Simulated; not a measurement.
Isolated molecules relaxed with PBE0-D4/def2-TZVP; ΔE leaves out vibrations. CCSD(T)/CBS adds triple-zeta CCSD(T) − MP2 to the extrapolated MP2 energy (def2 sets, frozen cores). DFT in def2-TZVPP. Each species was taken in one conformer, which may not be the lowest.

`CBOC=O` + `O[SiH2]S` → `O=CS[SiH2]O` + `CBO`  (substitution at a C–O bond)

```
             level  ΔE (kJ/mol)
           ωB97X-V         -4.0
            r2SCAN        -14.7
CCSD(T)/def2-TZVPP         -8.1
    MP2/def2-QZVPP        -15.0
```

(1) What does CCSD(T)/CBS give? (Estimate.)

Largest T1 diagnostic among the species: 0.016.

Results:

(1) Computed: -11.2 kJ/mol. The listed levels differ from it by 7.2, -3.5, 3.1, -3.8 kJ/mol.

In def2-TZVPP, CCSD(T) changes the Hartree–Fock value by −28.4 kJ/mol (the triples alone add −5.9 kJ/mol) and MP2 changes it by −33.8 kJ/mol. From PBE to PBE0 (25 % exact exchange), in def2-TZVPP and without D4, ΔE moves by +8.4 kJ/mol. The D4 term adds −6.1 kJ/mol with B3LYP and −3.1 kJ/mol with PBE0; it sums over pairs of atoms, weighted by their polarisabilities, and B3LYP, whose exchange is more repulsive, gets the larger term.

B3LYP here is the variant with VWN-RPA as its local correlation; programs differ in this.

CCSD(T)/CBS has its own doubt, a few kJ/mol and more with outer-core shells, so smaller differences from it don't rank the levels.

Wall times of runs on species here (7 to 10 atoms): PBE0-D4/def2-TZVPP single point (4 runs), 1.2 to 4.7 s each on 2 to 4 threads; PBE0-D4/def2-TZVP vibrational analysis (3 runs), 39 s to 1.9 min each on 2 threads. They ran on various AMD EPYC, Arm Neoverse and Intel Xeon processors (where recorded). Some hosts were shared, so the times are rough. The program was a development build.
